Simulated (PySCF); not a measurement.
Several orderings of computed values.

Each SMILES stands for a single optimised conformer of the isolated species (atoms past krypton carry core potentials, spin–orbit coupling is left out); the electronic structure was computed with PySCF and density fitting.

Dipoles, sizes and rotational constants follow the conformer. The torsions of the flexible species, by atom-mapped SMILES:
- `[CH3:1][O:2][CH2:3][CH2:4][PH:5][CH:6]1[CH2:7][CH2:8]1`: C1–O2–C3–C4 -177°, O2–C3–C4–P5 59°, C3–C4–P5–C6 -179°, C4–P5–C6–C7 -94°
- `[CH3:1][CH2:2][CH2:3][N:4]([SiH3:5])[GeH3:6]`: C1–C2–C3–N4 -179°, C2–C3–N4–Si5 92°
- `[CH3:1][Si:2]([CH3:3])([CH3:4])[O:5][SiH2:6]`: C1–Si2–O5–Si6 54°
- `[CH2:1][O:2][Si:3]([CH3:4])([CH3:5])[CH3:6]`: C1–O2–Si3–C4 180°
- `[O:1]=[S:2](=[O:3])([O-:4])[C@@H:5]([F:6])[C:7]([F:8])([F:9])[F:10]`: O1–S2–C5–F6 156°, S2–C5–C7–F8 -78°

The conformers of `C[P@@H](=O)C1CCCC1` aren't listed.

(1) Rank by HOMO energy, highest first (CAM-B3LYP/def2-SVPD at PBE0-D3(BJ)/def2-SVP geometries).
A. `C[P@@H](=O)C1CCCC1`
B. `CCC[N]([SiH3])[GeH3]`
C. `C1CC1PCCOC`
D. `[O+]#[C-]->[W](<-[C-]#[O+])(<-[C-]#[O+])(<-[C-]#[O+])(<-[C-]#[O+])<-[c-]1[nH]cc[nH+]1`

(2) By how much do the two ends of that ranking differ?

(3) Rank by HOMO–LUMO gap, highest first (CAM-B3LYP/def2-SVPD at PBE0-D3(BJ)/def2-SVP geometries).
A. `[P@H](C)(=O)C1CCCC1`
B. `[O+]#[C-]->[W](<-[C-]#[O+])(<-[C-]#[O+])(<-[C-]#[O+])(<-[C-]#[O+])<-[c-]1[nH]cc[nH+]1`
C. `COCCPC1CC1`
D. `CCC[N]([SiH3])[GeH3]`

(4) Rank by smallest rotational constant, highest first (GFN2-xTB).
A. `Cc1snc([C]=C)n1` [radical]
B. `[SiH2]O[Si](C)(C)C` [radical]
C. `O=S(=O)([O-])[C@@H](F)C(F)(F)F`
D. `C[Si](C)(C)O[CH2]` [radical]

(5) By how much do the two ends of that ranking differ?

(6) Rank by lowest singlet excitation, highest first (TDDFT CAM-B3LYP/def2-SVPD at PBE0-D3(BJ)/def2-SVP geometries).
A. `C[P@@H](=O)C1CCCC1`
B. `[O+]#[C-]->[W](<-[C-]#[O+])(<-[C-]#[O+])(<-[C-]#[O+])(<-[C-]#[O+])<-[c-]1[nH]cc[nH+]1`
C. `COCCPC1CC1`
D. `CCC[N]([SiH3])[GeH3]`

(7) Give the two extremes of that set as wavelengths.

## Answers

(1) D (-6.94 eV), C (-7.96 eV), B (-8.07 eV), A (-8.91 eV).

(2) By 1.97 eV, between `[O+]#[C-]->[W](<-[C-]#[O+])(<-[C-]#[O+])(<-[C-]#[O+])(<-[C-]#[O+])<-[c-]1[nH]cc[nH+]1` and `C[P@@H](=O)C1CCCC1`.

(3) A (10.04 eV), C (9.31 eV), D (8.99 eV), B (6.46 eV).

(4) D (2.031 GHz), B (1.318 GHz), A (0.946 GHz), C (0.856 GHz).

(5) By 1.175 GHz, between `[CH2]O[Si](C)(C)C` [doublet state] and `O=S(=O)([O-])[C@@H](F)C(F)(F)F`.

(6) A (7.21 eV), C (6.53 eV), D (5.88 eV), B (3.28 eV).

(7) `[O+]#[C-]->[W](<-[C-]#[O+])(<-[C-]#[O+])(<-[C-]#[O+])(<-[C-]#[O+])<-[c-]1[nH]cc[nH+]1`: 378 nm; `C[P@@H](=O)C1CCCC1`: 172 nm.

Timing: 8 timed runs behind this (inputs of 11 to 21 atoms) took 29 s to 5.8 min of wall time each (median 1.8 min), on 1 to 2 threads of various Arm Neoverse and Intel Xeon processors (where recorded). Some hosts were shared with other jobs, which can slow a run.
